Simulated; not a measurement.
Breaking the Te1–H2 bond in FHTe (SMILES F[TeH]) (multiplicity 1 held, fragments rigid). Energies count from the point at 1.668 Å.
Geometry at that point (charge 0, multiplicity 1):
```xyz
3

Te     0.18519    -0.06058     0.20051
H      1.31186    -0.30942    -1.00397
F     -1.21573     0.38440    -1.04697
```

R- and RO- levels are restricted; in cc, def2 and unpolarised 6-31G sets they are followed outwards from rest. Active spaces are followed from a long bond inwards. Levels need not reach the same state.

Correlated levels freeze the cores. Filled d and f shells under p-block atoms count as core.

Codes used: unnamed code (Gaussian orbitals).  In def2 rows elements past Kr take small-core potentials, without spin–orbit coupling.

R-PBE/def2-TZVPP gives 421.6 kJ/mol for the energy at R = 5.337 Å.

Question: Predict the shift from PBE, with its sign, for: R-r2SCAN/def2-TZVPP, R-B3LYP/def2-TZVPP, R-wB97X-V/def2-TZVPP, R-MP2/def2-TZVPP, R-CCSD(T)/def2-TZVPP, SC-NEVPT2 on CASSCF(2,2)/def2-TZVPP, FIC-MRCISD+Q on CASSCF(2,2)/def2-TZVPP.

Answer: R-r2SCAN/def2-TZVPP 37.1; R-B3LYP/def2-TZVPP 48.2; R-wB97X-V/def2-TZVPP 198.8; R-MP2/def2-TZVPP -83.5; R-CCSD(T)/def2-TZVPP -163.1; SC-NEVPT2 on CASSCF(2,2)/def2-TZVPP -141.8; FIC-MRCISD+Q on CASSCF(2,2)/def2-TZVPP -127.5 kJ/mol. 3 of 7 lie above PBE; the widest gap is to R-wB97X-V/def2-TZVPP. This far along a bond-breaking curve restricted coupled cluster ends too high or turns over, so the R-CCSD(T) value, here below both multireference levels, reflects a failure of the method and is not the bond's true energy.

Doubts at one or more of the structures used: a restricted determinant that unrestricted orbitals would lower (R-PBE/def2-TZVPP, R-r2SCAN/def2-TZVPP, R-B3LYP/def2-TZVPP, R-wB97X-V/def2-TZVPP, R-MP2/def2-TZVPP, R-CCSD(T)/def2-TZVPP); other coupled-cluster roots lie near (R-CCSD(T)/def2-TZVPP).

The program is an electronic-structure code.
